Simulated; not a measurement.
Gas-phase electronic energies from the program, PBE0-D4/def2-TZVP geometries. CCSD(T)/CBS adds triple-zeta CCSD(T) − MP2 to the extrapolated MP2 energy (def2 sets, frozen cores). This one scheme is used for every species. DFT in def2-TZVPP. B3LYP here is the variant with VWN-RPA as its local correlation; programs differ in this. Each species was taken in one conformer, which may not be the lowest.

`C[SiH](C)[AlH][Cl]` + `BN[SiH2]C` → `BN([SiH2]C)[SiH](C)C` + `[AlH2][Cl]`  (cleavage of the Si–Al bond)

Q: Is it downhill or uphill in electronic energy at CCSD(T)/CBS, and by how much? (Estimate.)

A: The calculation gave: Downhill: ΔE = -13.8 kcal/mol.

Q: What do these levels give: PBE0-D4, ωB97X-V, PBE, r2SCAN, PBE0, B3LYP, HF/def2-TZVPP, MP2/def2-TZVPP, SCS-MP2/def2-TZVPP, HF/def2-QZVPP, MP2/def2-QZVPP, SCS-MP2/def2-QZVPP? (Estimate.)

A: The calculation gave: PBE0-D4 -10.1, ωB97X-V -13.0, PBE -5.9, r2SCAN -11.1, PBE0 -7.8, B3LYP -9.3, HF/def2-TZVPP -13.3, MP2/def2-TZVPP -15.8, SCS-MP2/def2-TZVPP -15.2, HF/def2-QZVPP -13.7, MP2/def2-QZVPP -16.0, SCS-MP2/def2-QZVPP -15.4 kcal/mol.

Largest T1 diagnostic among the species: 0.012.

From PBE to PBE0 (25 % exact exchange), in def2-TZVPP and without D4, ΔE moves by −1.9 kcal/mol. The D4 term adds −3.8 kcal/mol with B3LYP and −2.2 kcal/mol with PBE0; it sums over pairs of atoms, weighted by their polarisabilities, and B3LYP, whose exchange is more repulsive, gets the larger term.

Wall-clock times of runs on species here (4 to 21 atoms): PBE0-D4/def2-TZVPP single point (4 runs), 0.5 to 9 s each on 2 to 4 threads, plus one NVIDIA H100 GPU for one of the runs; PBE0-D4/def2-TZVP vibrational analysis (2 runs), 2.9 s to 3.8 min each on 2 to 4 threads. They ran on AMD EPYC 7R13 or Arm Neoverse V1 (where recorded). Some hosts and some GPUs were shared, and the program was a development build.
